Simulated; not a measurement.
All-electron atom: Pu I in [Rn] 5f6 6d0.5 7s1.5 (fractional occupations, a model configuration). Calculated with a radial shooting solver on a logarithmic mesh with Libxc functionals: scalar-relativistic Kohn-Sham, SCAN, spin-polarised, spherical densities, finite nucleus; open shells are filled with parallel spins first (spin-orbit coupling, left out, can overturn this in heavy ions); meta-GGA in the generalised Kohn-Sham scheme; Fermi nuclear charge, rms radius 5.8948 fm.

Normalised radial functions P(r) = r R(r), r in bohr:

```
   r/bohr * 6p up, o 6p down, + 6d up (the largest magnitude, 0.883, reaches the edge; | marks zero, & curves that meet)
 0.001965                             &
 0.002306                             &
 0.002728                             &
 0.003201                             &
 0.003787                             +&
 0.004444                             +&
 0.005215                             +&
 0.006169                             +&
 0.007239                             +&
 0.008496                             + &
  0.01005                             + &
  0.01179                             +  &
  0.01395                             +  &
  0.01637                             +   &
  0.01921                             +   &
  0.02273                             |+   &
  0.02667                             |+   &
  0.03155                             |+   &
  0.03702                             |+  &
  0.04345                             | +&
  0.05139                             | &
  0.06031                            &|  +
  0.07078                          &  |  +
  0.08372                        &    |  +
  0.09825                      &      |  +
   0.1162                       &     | +
   0.1364                         &   |+
   0.1601                            &|
   0.1893                          +  |   &
   0.2222                         +   |       &
   0.2607                        +    |        &
   0.3084                         +   |      &
    0.362                           + | &
   0.4282                       &     |+
   0.5025                 &           |    +
   0.5897               &             |      +
   0.6975                  &          |      +
   0.8186                          &  |     +
   0.9683                             | +      &
    1.136                          +  |                 &
    1.333                     +       |                        &
    1.577                +            |                          &
    1.851             +               |                        &
    2.172            +                |                   &
     2.57            +                |             &
    3.016             +               |        &
    3.567              +              |    &
    4.186                 +           | &
    4.912                   +         |&
    5.811                      +      &
    6.819                        +    &
    8.003                          +  &
    9.467                           + &
    11.11                            +&
    13.14                             &
    15.42                             &
```

6p up: eigenvalue -23.145 eV, 4 radial nodes at r = 0.0578, 0.164, 0.377, 0.853 bohr, <r> = 1.79 bohr, 90 % of the charge inside 2.60 bohr. 6p down: eigenvalue -21.134 eV, 4 radial nodes at r = 0.0578, 0.164, 0.377, 0.853 bohr, <r> = 1.79 bohr, 90 % of the charge inside 2.60 bohr. 6d up: eigenvalue -1.714 eV, 3 radial nodes at r = 0.151, 0.400, 1.03 bohr, <r> = 3.39 bohr, 90 % of the charge inside 5.50 bohr.

Time and hardware: the run behind this took 0.76 s on one thread (processor not recorded).
